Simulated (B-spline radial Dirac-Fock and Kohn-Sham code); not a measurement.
# L-shell conversion coefficients of Ac against transition energy

The computed values come from an atomic code on a B-spline grid: a Dirac-Hartree-Slater potential of the neutral atom with a Latter tail (no hole, which puts coefficients of high multipoles low close above an edge), finite nucleus with surface currents. Subshells within 1 keV of threshold and pair formation are left out.

```
energy (keV)        E4        E5       M2        M3        M4        M5
        27.9  6.88e+06  9.98e+07    12800  1.71e+06  9.31e+07  2.48e+09
        32.9  2.71e+06  4.36e+07     5890    589000  2.74e+07  7.16e+08
        36.9  1.38e+06  2.28e+07     3460    283000  1.18e+07  2.97e+08
          43    551000  9.08e+06     1710    108000  3.87e+06  9.13e+07
        45.6    385000  6.29e+06     1310     74900  2.53e+06  5.80e+07
          50    219000  3.49e+06      860     42300  1.30e+06  2.84e+07
        53.1    151000  2.37e+06      655     29200    846000  1.78e+07
        64.1     46700    681000      283      9330    223000  4.15e+06
        66.1     38500    554000      247      7760    180000  3.28e+06
        78.8     12800    169000      114      2750     53200    852000
         100      2880     33100     41.2       702     10600    141000
         161       153      1290     5.86      53.7       494      4370
         162       147      1240     5.72      52.0       476      4180
         200      41.6       303     2.52      18.0       133       968
         234      16.6       109     1.39      8.38      53.1       337
         346      1.85      9.32    0.339      1.41      6.23      28.2
         407     0.788      3.55    0.195     0.709      2.72      10.8
         423     0.646      2.84    0.171     0.604      2.25      8.61
         452     0.462      1.95    0.137     0.461      1.62      5.90
         500     0.281      1.11   0.0985     0.308      1.00      3.37
         868    0.0254    0.0704   0.0180    0.0409    0.0931     0.215
        1000    0.0149    0.0381   0.0120    0.0256    0.0540     0.115
        1340   0.00555    0.0121  0.00529    0.0102    0.0190    0.0351
        1370   0.00517    0.0111  0.00498   0.00953    0.0176    0.0322
        1850   0.00215   0.00405  0.00224   0.00398   0.00666    0.0109
        2000   0.00174   0.00318  0.00183   0.00320   0.00525   0.00840
```

**Question.** How fast do they fall between 1370 and 2000 keV?

**Answer.** As powers of the energy: E4 E^-2.88, E5 E^-3.31, M2 E^-2.65, M3 E^-2.89, M4 E^-3.20, M5 E^-3.55. Within one type (E or M) the higher multipoles fall faster.
